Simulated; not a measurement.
Reaction (formal exchange of groups at the Al–C bond): `O=[CH][AlH][OH]` + `BC` → `B[CH2][AlH][OH]` + `C=O`

Calculated with an electronic-structure code (gas phase, PBE0-D4/def2-TZVP geometries, no zero-point term in ΔE). CBS: MP2 limit from def2 TZ/QZ plus the TZ coupled-cluster correction, frozen cores. This one scheme is used for every species. One conformer a species, not always the lowest.

```tsv
species	CCSD(T)/CBS(def2) energy (Eh)
`O=[CH][AlH][OH]`	-432.23688
`BC`	-65.83255
`B[CH2][AlH][OH]`	-383.69719
`C=O`	-114.39408
```

Question: Work out ΔE.

Answer: ΔE = (-383.69719) + (-114.39408) − (-432.23688) − (-65.83255) = -0.02184 Eh = -13.7 kcal/mol.

Largest T1 diagnostic among the species: 0.015.

From BLYP to BHLYP (50 % exact exchange), in def2-TZVPP and without D4, ΔE moves by −0.9 kcal/mol. The D4 term adds −0.8 kcal/mol with B3LYP and −0.5 kcal/mol with PBE0; it sums over pairs of atoms, weighted by their polarisabilities, and B3LYP, whose exchange is more repulsive, gets the larger term.

B3LYP here is the variant with VWN-RPA as its local correlation; programs differ in this.

Wall times of runs on species here (4 to 10 atoms): PBE0-D4/def2-TZVPP single point (4 runs), 0.35 to 2.7 s each; PBE0-D4/def2-TZVP vibrational analysis (4 runs), 4 s to 1.9 min each. They ran on 2 threads of Arm Neoverse V1 or Arm Neoverse V2 (where recorded). Some hosts were shared, so the times are rough. The program was a development build.
